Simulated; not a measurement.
Cartesian coordinates in Å:
```
C -0.608 1.347 0.171
Nb 0.018 -0.694 -0.036
N 0.655 -0.737 -1.651
O 1.465 -0.961 1.164
Cl -1.833 -2.059 0.212
H 0.210 2.047 -0.017
H -1.401 1.548 -0.556
H -1.001 1.514 1.180
H 1.063 -0.839 -2.567
H 1.433 -1.166 2.100
```

Total charge 0; spin multiplicity 1. Nb takes the def2 core potential.

**Question.** List the r2SCAN/def2-TZVPP orbital energies in eV. (Best estimate.)

**Answer.** The program gave: Occupied: -2753.09, -516.22, -384.89, -272.56, -254.48, -192.96, -192.92, -192.90, -63.61, -38.69, -38.53, -38.19, -25.87, -20.71, -20.01, -17.62, -13.00, -11.23, -10.30, -10.25, -9.60, -9.24, -8.90, -8.48, -8.33, -7.51, -6.98, -6.85. Lowest empty: -2.53, -1.97, -0.98, -0.51, -0.27, 0.01, 0.89, 1.17.
